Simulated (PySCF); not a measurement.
Al(H)3(OMe2) (C2H9AlO), SMILES COC.[AlH3] (of its parts, which are bonded in the computed structure), neutral, multiplicity 1.

Coordinates come from a PBE0-D3(BJ)/def2-SVP optimisation.

Two levels are set side by side: TDA-PBE/def2-SVPD (PySCF) and TDA-LC-ωPBE/def2-SVPD (PySCF). Vertical, same geometry. The lowest singlet is HOMO→LUMO 99 % with PBE and HOMO→LUMO+1 66 %, HOMO→LUMO+3 17 % with the other functional; states are paired by order. Differences are taken from unrounded values.

```tsv
quantity	TDA-LC-ωPBE
lowest singlet excitation (eV)	6.93
lowest triplet excitation (TDA) (eV)	6.27
first bright state (f over 0.05) (eV)	7.98
its oscillator strength	0.18
```

What does TDA-PBE give, and how far is it from TDA-LC-ωPBE? (The exact figures need the calculation; the answer reports its results.)


| quantity | TDA-PBE | TDA-PBE minus TDA-LC-ωPBE |
|---|---|---|
| lowest singlet excitation (eV) | 5.46 | -1.47 |
| lowest triplet excitation (TDA) (eV) | 5.22 | -1.05 |
| first bright state (f over 0.05) (eV) | 6.94 | -1.04 |
| its oscillator strength | 0.08 | -0.10 |

A lower first singlet is the usual sign of a functional without exact exchange. Differences between two approximate levels are no errors against the true value.

Rough cost on one machine, each run with all the roots and properties that it gave: TDA-LC-ωPBE against TDA-PBE about 4 times.
